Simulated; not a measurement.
`C[Si](O)(Cl)Cl` + H₂O → `O[Si](O)(Cl)Cl` + CH₄ at 400 K and 1 bar (formal hydrolysis of the Si–C bond).

Isolated molecules relaxed with PBE0-D4/def2-TZVP; ΔE leaves out vibrations. CBS: MP2 limit from def2 TZ/QZ plus the TZ coupled-cluster correction, frozen cores. This one scheme is used for every species. Each species was taken in one conformer, which may not be the lowest.

| species | CCSD(T)/CBS energy (Eh) | H − E (kJ/mol) | S (J/(mol·K)) |
| --- | --- | --- | --- |
| `C[Si](O)(Cl)Cl` | -1324.45331 | 178.6 | 391.6 |
| H₂O | -76.37941 | 69.8 | 198.6 |
| `O[Si](O)(Cl)Cl` | -1360.40718 | 117.0 | 381.5 |
| CH₄ | -40.46206 | 131.3 | 197.2 |

H − E and S are ideal-gas, rigid-rotor, harmonic terms from PBE0-D4/def2-TZVP, for one conformer and one mirror image of each species. 1 Eh = 2625.50 kJ/mol, R = 8.31446 J/(mol·K).

Question: By hand: ΔE, ΔH, ΔS and ΔG.

Answer: ΔE = (-1360.40718) + (-40.46206) − (-1324.45331) − (-76.37941) = -0.03652 Eh = -95.9 kJ/mol. Δ(H − E) = 117.0 + 131.3 − 178.6 − 69.8 = -0.1, so ΔH = -96.0 kJ/mol. ΔS = 381.5 + 197.2 − 391.6 − 198.6 = -11.5 J/(mol·K). ΔG = -96.0 − 400 × (-11.5)/1000 = -91.4 kJ/mol.

Question: By hand: the equilibrium constant, and the temperature at which ΔG would vanish if ΔH and ΔS stayed fixed.

Answer: log₁₀ K = −ΔG/(RT ln 10) = 11.9. ΔG = 0 at ΔH/ΔS = 8348 K, far beyond where these terms or the molecules hold.

The number of gas molecules stays the same, so ΔS is small and ΔH decides. A doubt of 5 kJ/mol in ΔE shifts log₁₀ K by 0.7 here. Other conformers and mirror images would add mixing entropy, several J/(mol·K) or more a flexible species. These are equilibria of isolated gas molecules and say nothing of rates. Largest T1 diagnostic: 0.010 (customary marks: 0.02 for closed shells, 0.045 for open ones).

Wall times of runs on species here (3 to 9 atoms): PBE0-D4/def2-TZVP relaxation (4 runs), 0.8 to 28 s each; PBE0-D4/def2-TZVP vibrational analysis (4 runs), 0.8 s to 2.1 min each. They ran on 2 to 4 threads of Arm Neoverse V1 or Arm Neoverse V2 (where recorded). Some hosts were shared with other jobs. The program was a development build.
